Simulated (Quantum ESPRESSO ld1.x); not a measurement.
Q: Species: U62+. Configuration: [Ar] 3d10 4s2 (the NIST ground configuration). Calculated with ld1.x of Quantum ESPRESSO 7.5: scalar-relativistic Kohn-Sham, LDA (Slater exchange, Perdew-Zunger correlation), spin-polarised, spherical densities, point nucleus. Some entries of the table are withheld. Estimate them.

| orbital | occ. | eigenvalue (eV) | r(max) (bohr) | <r> (bohr) |
|---|---|---|---|---|
| 1s | 2 | (1) | 0.0081 | 0.01364 |
| 2s | 2 | -25485.0 | 0.048 | 0.05718 |
| 2p | 6 | (2) | (3) | 0.05326 |
| 3s | 2 | -9066.15 | (4) | (5) |
| 3p | 6 | (6) | 0.137 | 0.1484 |
| 3d | 10 | -7186.95 | 0.112 | 0.1341 |
| 4s | 2 | -4503.67 | 0.284 | 0.2852 |

A: 
(1) 1s eigenvalue (eV): -119888
(2) 2p eigenvalue (eV): -21815.3
(3) 2p r(max) (bohr): 0.041
(4) 3s r(max) (bohr): 0.135
(5) 3s <r> (bohr): 0.1452
(6) 3p eigenvalue (eV): -8035.12

Cost: the calculation behind this needed 0.66 s (wall time) on one thread (processor not recorded).
